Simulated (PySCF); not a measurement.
## Structure and norm of the vector part βᵢ = ⅓ Σⱼ (βᵢⱼⱼ + βⱼᵢⱼ + βⱼⱼᵢ) of the static first hyperpolarisability

The calculation used quadratic response CAM-B3LYP/aug-cc-pVDZ first hyperpolarisability, Taylor convention, gas phase in PySCF 2.14.0. Geometry: PBE0-D3(BJ)/def2-SVP.

Each molecule in one low-energy conformer.

The calculation is non-relativistic, which matters for the atoms heavier than Zn.

(1) How does the norm of the vector part βᵢ = ⅓ Σⱼ (βᵢⱼⱼ + βⱼᵢⱼ + βⱼⱼᵢ) of the static first hyperpolarisability change along this series?
- C#CC1=CC(=C2C=C2)C=C1 (H replaced by ethynyl)
- CC1=CC(=C2C=C2)C=C1 (H replaced by CH3)
- [SiH3]C1=CC1=C1C=CC=C1 (H replaced by SiH3)
- ClC1=CC(=C2C=C2)C=C1 (H replaced by Cl)
- C#CC1=CC=CC1=C1C=C1 (H replaced by ethynyl)
- COC1=CC=CC1=C1C=C1 (H replaced by OCH3)
- C[Se]C1=CC=CC1=C1C=C1 (H replaced by SeCH3)
- FC1=CC1=C1C=CC=C1 (H replaced by F)

Results:

(1) 
| molecule | static β vector norm (au) | static β HRS (au) | S1 (eV) |
| --- | --- | --- | --- |
| C#CC1=CC(=C2C=C2)C=C1 | 234 | 163 | 3.87 |
| CC1=CC(=C2C=C2)C=C1 | 218 | 95 | 3.95 |
| [SiH3]C1=CC1=C1C=CC=C1 | 338 | 165 | 3.81 |
| ClC1=CC(=C2C=C2)C=C1 | 489 | 201 | 4.02 |
| C#CC1=CC=CC1=C1C=C1 | 344 | 155 | 3.68 |
| COC1=CC=CC1=C1C=C1 | 266 | 116 | 3.69 |
| C[Se]C1=CC=CC1=C1C=C1 | 305 | 123 | 3.51 |
| FC1=CC1=C1C=CC=C1 | 269 | 112 | 3.88 |

The norm of the vector part βᵢ = ⅓ Σⱼ (βᵢⱼⱼ + βⱼᵢⱼ + βⱼⱼᵢ) of the static first hyperpolarisability is lowest for CC1=CC(=C2C=C2)C=C1 and highest for ClC1=CC(=C2C=C2)C=C1.

Run times: 8 timed runs behind this (inputs of 14 to 18 atoms) took 59 s to 2.5 min of wall time each (median 82 s), on one thread of Arm Neoverse V1 or Arm Neoverse V2. The hosts were shared with other jobs.
